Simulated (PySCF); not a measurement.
Theory: core-valence-separated Tamm–Dancoff BHandHLYP/aug-pcX-1 (pcseg-1 on H) in PySCF, non-relativistic, gas phase, PBE0-D3(BJ)/def2-SVP geometry. Absolute energies from this functional tend to lie a few eV below measured edges; no shift was applied.

Main lines of an unknown, eV (oscillator strength): C K: 285.0 (0.089), 285.4 (0.010), 286.1 (0.025), 286.2 (0.025), 286.8 (0.012); O K: 529.6 (0.044), 533.2 (0.021), 533.4 (0.025), 533.8 (0.010), 534.1 (0.005). Listed: the first five lines at most of each edge with a tenth or more of its strongest line's intensity; roots within 0.03 eV on the same or equivalent atoms are summed. Only the lowest roots were sought, and the top ones are left out.

Task: Which candidate gives them?
A. ethoxyacetic acid (`CCOCC(=O)O`)
B. ethyl methyl carbonate (`CCOC(=O)OC`)

Result: A. 

- `CCOCC(=O)O`: C K: 285.0 (0.089), 285.4 (0.010), 286.1 (0.025), 286.2 (0.025), 286.8 (0.012); O K: 529.6 (0.044), 533.2 (0.021), 533.4 (0.025), 533.8 (0.010), 534.1 (0.005). First C line listed at 285.0 eV, hole on the carboxylic acid carbon (1s→π*); first O line listed at 529.6 eV, hole on the acid carbonyl oxygen (1s→π*).
- `CCOC(=O)OC`: C K: 285.4 (0.011), 286.2 (0.026), 286.4 (0.022), 286.8 (0.010), 286.8 (0.044); O K: 530.5 (0.043), 534.0 (0.021), 534.1 (0.020), 534.7 (0.018), 535.0 (0.006). First C line listed at 285.4 eV, hole on the methyl carbon; first O line listed at 530.5 eV, hole on the carbonate carbonyl oxygen (1s→π*).

One conformer each; other structures than these candidates weren't tested.

Conformer computed: `[CH3:1][CH2:2][O:3][CH2:4][C:5](=[O:6])[OH:7]`: C1–C2–O3–C4 177°, C2–O3–C4–C5 -76°, O3–C4–C5–O6 169°, H–O7–C5–C4 -179°.

Cost: of two timed runs behind this (inputs of 15 atoms), the shorter took 45 s of wall time and the longer 79 s, on one thread (processor not recorded).
